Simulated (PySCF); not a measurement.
**The 10-electron isoelectronic series, non-relativistic**

Calculated with PySCF 2.14 from differences of total energies of unrestricted determinants, without spin-orbit coupling. Each ion has its own even-tempered basis scaled to its charge (17s10p5d5f4g for the first); frozen: nothing. Ionisation energies in eV.

```
  ion  configuration      UHF      LDA      PBE     PBE0   r2SCAN  MP2 (all electrons)  NIST (with spin-orbit, Breit and QED)
Hg⁷⁰⁺      [Ne] (1S)  18324.8  18317.2  18318.9  18320.8  18325.4              18326.4                         18550 ± 60 (t)
Pb⁷²⁺      [Ne] (1S)  19337.8  19329.8  19331.6  19333.7  19338.3              19339.4                         19590 ± 70 (t)
Po⁷⁴⁺      [Ne] (1S)  20378.0  20369.7  20371.6  20373.7  20378.5              20379.6                         20670 ± 90 (t)
Rn⁷⁶⁺      [Ne] (1S)  21445.4  21436.8  21438.8  21440.9  21445.8              21447.0                        21770 ± 110 (t)
Ra⁷⁸⁺      [Ne] (1S)  22540.0  22531.1  22533.2  22535.4  22540.4              22541.6                        22900 ± 120 (t)
Th⁸⁰⁺      [Ne] (1S)  23661.8  23652.6  23654.8  23657.0  23662.2              23663.5                        24060 ± 150 (t)
 U⁸²⁺      [Ne] (1S)  24810.8  24801.3  24803.6  24805.9  24811.2              24812.5                        25260 ± 170 (t)
Pu⁸⁴⁺      [Ne] (1S)  25987.1  25977.2  25979.6  25982.0  25987.4              25988.8                        26480 ± 200 (t)
Cm⁸⁶⁺      [Ne] (1S)  27190.6  27180.4  27182.9  27185.3  27190.9              27192.2                        27740 ± 240 (t)
Cf⁸⁸⁺      [Ne] (1S)  28421.2  28410.7  28413.3  28415.8  28421.5              28422.9                        29000 ± 300 (t)
```

Each ion has its own basis, so a series isn't perfectly smooth.

NIST values marked (s) are semi-empirical, (t) theoretical. Open shells are high-spin determinants of the terms that Hund's rules give.

All relativistic terms are absent from the calculated values; where these lie close to NIST, scalar and spin-orbit shifts of opposite sign can cancel.
